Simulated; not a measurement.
The structure below was handed to an optimiser as a first guess. H6O2Si3 (intended: SMILES O1[SiH2]O[SiH2][SiH2]1), force-field geometry of the drawing.

```xyz
11

O     -1.5939     0.0495     0.5266
Si    -0.4613     1.3423     0.7312
O      1.1624     0.7769     0.9303
Si     1.3086    -0.5107    -0.1889
Si    -0.7923    -1.0651    -0.4966
H     -0.8413     2.1243     1.9165
H     -0.5243     2.2310    -0.4399
H      1.9124    -0.0326    -1.4414
H      2.0650    -1.6217     0.4067
H     -1.1904    -0.8514    -1.8958
H     -1.0450    -2.4424    -0.0488
```
Charge 0, spin multiplicity 1.

The numbers are results of PBE0/def2-TZVP, restricted, not measurements.

After 9 energy evaluations the energy has fallen by 18.0 kcal/mol and the intended bonds are there. The end point (C2v): minimum.

Final geometry:
Bonds (Å): O1–Si2 1.648, O1–Si5 1.665, Si2–O3 1.648, Si2–H6 1.480, Si2–H7 1.480, O3–Si4 1.665, Si4–Si5 2.362, Si4–H8 1.487, Si4–H9 1.487, Si5–H10 1.487, Si5–H11 1.487; angles (°): Si2–O1–Si5 122.3, O1–Si2–O3 106.0, O1–Si2–H6 109.9, O1–Si2–H7 109.9, O3–Si2–H6 109.9, O3–Si2–H7 109.9, H6–Si2–H7 111.1, Si2–O3–Si4 122.3, O3–Si4–Si5 94.7, O3–Si4–H8 109.9, O3–Si4–H9 109.9, Si5–Si4–H8 116.5, Si5–Si4–H9 116.5, H8–Si4–H9 108.3, O1–Si5–Si4 94.7, O1–Si5–H10 109.9, O1–Si5–H11 109.9, Si4–Si5–H10 116.5, Si4–Si5–H11 116.5, H10–Si5–H11 108.3.

Bonds are judged by distance (1.2 times the sum of covalent radii, 1.32 for bridging hydrogen, 1.5 where pieces are held stiffly; atoms across a flat four-ring of two O, N, S or halogen bridges, and doubly bridged s-block atoms, are not joined).

The first relaxation and Hessian took roughly 12 core-minutes.
